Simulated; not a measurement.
A set of 12 reactions (redistribution), with CCSD(T)/CBS values in kJ/mol:

| reaction | ΔE |
| --- | --- |
| `[F][Hf]([SeH])([SeH])[SeH]` + `OC(F)(F)[SiH3]` → `OC(F)([SiH3])[SeH]` + `[F][Hf]([F])([SeH])[SeH]` | -55.0 |
| `S[SiH2][SiH2]CCl` + `C=C(Cl)[TeH]` → `ClC[SiH2][TeH]` + `C=C(Cl)[SiH2]S` | -111.2 |
| `[GeH3][GeH2][SiH2][GeH2][GeH3]` + `O[SiH](O)[SiH3]` → `[SiH3][GeH2][SiH2][GeH2][GeH3]` + `O[SiH](O)[GeH3]` | 2.6 |
| `C=C(Cl)[SiH2][AlH2]` + `C[SiH](S)Cl` → `C[SiH]([AlH2])Cl` + `C=C(Cl)[SiH2]S` | 28.2 |
| `[CH3][SnH]([F])[SiH2]F` + `BCBr` → `[CH3][SnH]([F])[Br]` + `BC[SiH2]F` | -165.7 |
| `OC[SiH2]S` + `[F][Ga]([SH])[SH]` → `OC[SiH2]F` + `[SH][Ga]([SH])[SH]` | -78.7 |
| `S[SiH2][SiH2]CCl` + `CS[SiH2][GeH3]` → `CS[SiH2][SiH2]S` + `ClC[SiH2][GeH3]` | -8.2 |
| `OC[SiH2]S` + `C#[C][SnH]([CH3])[F]` → `C#C[SiH2]CO` + `[CH3][SnH]([F])[SH]` | -27.0 |
| `[AlH2][O]CS` + `C/C=N\[SiH2]Cl` → `[CH3][AlH][O]CS` + `C=N[SiH2]Cl` | -26.3 |
| `C=CB(N)CF` + `Cl[SiH2]S[SiH](Cl)Cl` → `NB(Cl)CF` + `C=C[SiH2]S[SiH](Cl)Cl` | 12.8 |
| `C[SiH2][Al]([F])[Cl]` + `COBO` → `C[SiH2]BO` + `C[O][Al]([F])[Cl]` | 45.7 |
| `[CH3][InH][C]#N` + `[SiH3]OP` → `[CH3][InH][PH2]` + `N#CO[SiH3]` | 71.2 |

Isolated molecules relaxed with PBE0-D4/def2-TZVP; ΔE leaves out vibrations. CCSD(T)/CBS adds triple-zeta CCSD(T) − MP2 to the extrapolated MP2 energy (def2 sets, frozen cores). This one scheme is used for every species. DFT in def2-TZVPP. B3LYP here is the variant with VWN-RPA as its local correlation; programs differ in this. Elements past krypton have def2 core potentials. For Br, Ga, Ge, Hf, In, Se, Sn, Te outer-core shells are correlated without core-valence functions, which leaves a few kJ/mol of doubt a bond. Scalar relativity is left out up to krypton. One conformer a species, not always the lowest. Close contacts that the SMILES don't draw, and that count in the energies: Al···Cl 2.59 Å in `C=C(Cl)[SiH2][AlH2]`; Br···B 2.32 Å in `BCBr`; S···Al 2.54 Å in `[AlH2][O]CS`; S···Al 2.56 Å in `[CH3][AlH][O]CS`.

(1) Give the mean, mean absolute and largest difference (level minus CCSD(T)/CBS, kJ/mol) for: PBE0-D4, B3LYP-D4, ωB97X-V, ωB97M-V, B2PLYP, PBE, B3LYP, HF/def2-TZVPP, SCS-MP2/def2-TZVPP, CCSD/def2-TZVPP, CCSD(T)/def2-TZVPP, SCS-MP2/def2-QZVPP, HF/CBS(def2), MP2/CBS(def2). (An estimate is asked.)

The largest T1 diagnostic in the set is 0.014, for `[F][Hf]([F])([SeH])[SeH]` (customary mark 0.02).

CCSD(T)/CBS is a level of theory with its own doubt, and the functionals carry their triple-zeta basis error, so these figures describe this set and don't rank the functionals.

Results:

(1) The calculation gave: 
```json
{"level": "PBE0-D4", "mean": "0.8", "mean absolute": "7.1", "largest": "-29.4"}
{"level": "B3LYP-D4", "mean": "-1.0", "mean absolute": "4.2", "largest": "-13.5"}
{"level": "ωB97X-V", "mean": "0.8", "mean absolute": "2.7", "largest": "8.7"}
{"level": "ωB97M-V", "mean": "0.1", "mean absolute": "2.0", "largest": "-5.1"}
{"level": "B2PLYP", "mean": "0.1", "mean absolute": "2.5", "largest": "-6.7"}
{"level": "PBE", "mean": "1.8", "mean absolute": "10.5", "largest": "-38.2"}
{"level": "B3LYP", "mean": "0.1", "mean absolute": "5.6", "largest": "-14.0"}
{"level": "HF/def2-TZVPP", "mean": "0.2", "mean absolute": "11.5", "largest": "-29.5"}
{"level": "SCS-MP2/def2-TZVPP", "mean": "0.7", "mean absolute": "2.9", "largest": "7.1"}
{"level": "CCSD/def2-TZVPP", "mean": "1.4", "mean absolute": "2.6", "largest": "6.1"}
{"level": "CCSD(T)/def2-TZVPP", "mean": "1.7", "mean absolute": "2.6", "largest": "6.2"}
{"level": "SCS-MP2/def2-QZVPP", "mean": "-0.3", "mean absolute": "3.1", "largest": "8.6"}
{"level": "HF/CBS(def2)", "mean": "0.2", "mean absolute": "11.7", "largest": "-31.4"}
{"level": "MP2/CBS(def2)", "mean": "-1.9", "mean absolute": "2.1", "largest": "-7.6"}
```

Wall-clock times of runs on species here (6 to 17 atoms): PBE0-D4/def2-TZVPP single point (45 runs), 1 to 10 s each on 2 to 6 threads, plus one NVIDIA H100 GPU for 5 of the runs; B97M-V/def2-TZVPP single point (32 runs), 2.3 to 15 s each on 2 to 6 threads, plus one NVIDIA H100 GPU for 3 of the runs; wB97M-V/def2-TZVPP single point (45 runs), 3.3 to 33 s each on 2 to 6 threads, plus one NVIDIA H100 GPU for 5 of the runs; MP2/def2-QZVPP single point (43 runs), 3.1 to 88 s each on 2 to 6 threads, plus one NVIDIA H100 GPU for 7 of the runs; PBE0-D4/def2-TZVP relaxation (45 runs), 7 s to 3.6 min each on 2 to 6 threads, plus one NVIDIA H100 GPU for 8 of the runs; PBE0-D4/def2-TZVP vibrational analysis (30 runs), 34 s to 3.9 min each on 2 to 4 threads, plus one NVIDIA H100 GPU for 2 of the runs. They ran on various AMD EPYC, Arm Neoverse and Intel Xeon processors (where recorded). Some hosts and some GPUs were shared, so the times are rough. The program was a development build.
